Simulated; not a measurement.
The numbers below are computed, except where a source is named.
Pb III, configuration [Hg] (the NIST ground configuration). Code: a radial shooting solver on a logarithmic mesh with Libxc functionals. Model: scalar-relativistic Kohn-Sham, BLYP, spin-unpolarised, spherical densities, finite nucleus; Fermi nuclear charge, rms radius 5.5012 fm.

Local quantities along the radius. ELF = 1/(1 + alpha^2) is the electron localisation function; alpha = (tau - tau_W)/tau_unif compares the Pauli kinetic energy density with that of the uniform gas. tau is taken from the large components.

r (bohr)	ELF	alpha
0.001284	0.999	0.02432
0.001726	0.999	0.02768
0.00232	0.999	0.03300
0.003119	0.998	0.04174
0.004194	0.997	0.05691
0.005639	0.993	0.08533
0.007581	0.980	0.1438
0.01019	0.929	0.2762
0.0137	0.744	0.5859
0.01842	0.432	1.147
0.02477	0.341	1.390
0.03357	0.550	0.9037
0.04514	0.735	0.6000
0.06068	0.648	0.7367
0.08159	0.368	1.310
0.1097	0.488	1.025
0.1475	0.713	0.6342
0.1983	0.467	1.068
0.2666	0.342	1.388
0.3584	0.697	0.6600
0.4819	0.607	0.8041
0.6479	0.315	1.474
0.871	0.569	0.8709
1.18	0.635	0.7586
1.587	0.456	1.093
2.134	0.366	1.317
2.869	0.335	1.408
3.857	0.218	1.892
5.186	0.052	4.281
6.972	0.002	20.49

On this mesh the ELF has minima near r = 0.025, 0.094, 0.23, 0.65 bohr, which separate the shells, and maxima near 0.045 (0.74), 0.15 (0.71), 0.42 (0.71), 1.0 (0.66).

The calculation behind this took 0.15 s on one thread of AMD EPYC 7R43. The host was shared with other jobs.
